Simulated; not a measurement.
Calculated with an electronic-structure code (gas phase, PBE0-D4/def2-TZVP geometries, no zero-point term in ΔE). CCSD(T)/CBS is the MP2 limit (def2-TZVPP, def2-QZVPP) plus CCSD(T) − MP2 in def2-TZVPP, frozen cores. Double bonds are as drawn, so ΔE can hold a change between cis and trans. DFT in def2-TZVPP. Each species was taken in one conformer, which may not be the lowest.

`O[SiH2]/N=C/F` + `C=N[SiH2]C` → `C=N[SiH2][SiH2]O` + `C/N=C\F`  (formal exchange of groups at the Si–N bond)

`O[SiH2]/N=C/F`:

Cartesian coordinates in Å:
```
O -0.418 -2.092 0.229
Si -0.303 -0.701 -0.624
N -0.276 0.646 0.466
C 0.604 1.506 0.556
F 0.522 2.497 1.448
H -1.134 -2.168 0.863
H 0.949 -0.823 -1.413
H -1.473 -0.482 -1.508
H 1.530 1.617 -0.017
```

`C=N[SiH2]C`:

Z-matrix (Å, degrees):
```
Si
N 1 1.747
C 1 1.862 2 108.8
H 1 1.497 2 110.9 3 121.9
H 1 1.486 2 106.9 3 -119.7
C 2 1.257 1 124.0 3 -122.3
H 3 1.093 1 110.6 2 -177.0
H 3 1.092 1 110.4 2 -57.0
H 3 1.092 1 110.8 2 63.0
H 6 1.097 2 120.4 1 179.6
H 6 1.103 2 124.2 1 -0.4
```

`C=N[SiH2][SiH2]O`:

Cartesian coordinates in Å:
```
C -2.048 0.466 0.946
N -0.793 0.519 0.873
Si 0.273 -0.857 0.647
Si 1.424 -0.135 -1.270
O 1.425 1.512 -1.145
H -2.628 -0.470 0.925
H -2.637 1.385 1.040
H -0.473 -2.148 0.527
H 1.153 -0.919 1.844
H 2.828 -0.614 -1.350
H 0.718 -0.588 -2.503
H 0.759 1.849 -0.535
```

`C/N=C\F`:

```xyz
8

C    -0.241    0.416    0.925
N     0.569    0.453   -0.268
C     0.429   -0.382   -1.171
F    -0.460   -1.397   -1.164
H    -0.985   -0.385    0.944
H     0.420    0.310    1.789
H    -0.747    1.378    1.030
H     1.016   -0.393   -2.085
```

Question: Is it downhill or uphill in electronic energy at CCSD(T)/CBS, and by how much? (Best estimate.)

Answer: the program gave: Uphill: ΔE = +139.5 kJ/mol.

Question: What do these levels give: revPBE-D4, BLYP-D4, B2PLYP, PBE-QIDH, PBE, r2SCANh, LC-ωPBE, RPA@PBE/def2-TZVPP, CCSD(T)/def2-SVP, CCSD/def2-TZVPP, MP2/def2-QZVPP, HF/CBS(def2)? (Best estimate.)

Answer: Computed: revPBE-D4 114.4, BLYP-D4 125.2, B2PLYP 141.7, PBE-QIDH 139.2, PBE 116.2, r2SCANh 137.2, LC-ωPBE 134.4, RPA@PBE/def2-TZVPP 133.1, CCSD(T)/def2-SVP 113.7, CCSD/def2-TZVPP 140.7, MP2/def2-QZVPP 152.1, HF/CBS(def2) 158.4 kJ/mol.

Largest T1 diagnostic among the species: 0.013.

At CCSD(T), def2-SVP lies −25.8 kJ/mol from the extrapolated value and def2-TZVPP −1.7 kJ/mol. In def2-TZVPP, CCSD(T) changes the Hartree–Fock value by −18.4 kJ/mol (the triples alone add −2.9 kJ/mol) and MP2 changes it by −5.7 kJ/mol. From BLYP to BHLYP (50 % exact exchange), in def2-TZVPP and without D4, ΔE moves by +17.4 kJ/mol.

Wall-clock times of runs on species here (8 to 12 atoms): BLYP-D4/def2-TZVPP single point (4 runs), 1.8 to 2.7 s each; PBE-D4/def2-TZVPP single point (4 runs), 2.1 to 3.3 s each; PBE0-D4/def2-TZVPP single point (4 runs), 2.2 to 3.7 s each; CCSD(T)/def2-SVP single point (4 runs), 2.4 to 6 s each; PBE0-D4/def2-TZVP relaxation (4 runs), 15 to 84 s each; PBE0-D4/def2-TZVP vibrational analysis (4 runs), 81 s to 3 min each. They ran on 2 to 4 threads of Arm Neoverse V1 (where recorded). Some hosts were shared, and the program was a development build.
